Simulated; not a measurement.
```yaml
crystal:
  periodic: [false, false, false]
  atoms:
    - {symbol: Pb, position_ang: [1.406541, -2.074128, 1.110362]}
    - {symbol: Pb, position_ang: [-1.948598, 0.081318, 1.833115]}
    - {symbol: Pb, position_ang: [-0.943677, -1.354509, -2.107403]}
    - {symbol: Pb, position_ang: [2.281805, 1.771850, -0.061289]}
    - {symbol: Te, position_ang: [-0.078543, 3.159218, -1.166945]}
    - {symbol: Te, position_ang: [-1.548608, -2.694582, 0.586618]}
    - {symbol: Te, position_ang: [1.964468, -0.813596, -1.624972]}
    - {symbol: Te, position_ang: [0.934434, 0.653202, 2.421299]}
    - {symbol: Te, position_ang: [-2.067822, 1.271216, -0.990795]}
basis:
  gaussian: {orbitals: def2-TZVP}
magnetization: {spin_polarized: true, initial_magnetization: 2}
hamiltonian: {xc: pbe0, dispersion: d4}
scf: {omitted_lower_state_checks: [starts]}
output: {orbitals: {seedname: orbitals}}
```

```sh
$ dft run in.yaml --threads 4 --pin off --events-out ev --progress --plain --max-ram 6963MiB
```

Problem. Does this run fit into the memory that it is given?

Solution. No. It has 450 basis functions, and the program plans for 11 GiB where 7 GiB are given.

Run time: the PBE0-D4/def2-TZVP single point behind this (9 atoms in its input) lasted 25 s of wall time on 4 threads of Intel Xeon at 2.7 GHz. The host was shared, and the program was a development build.
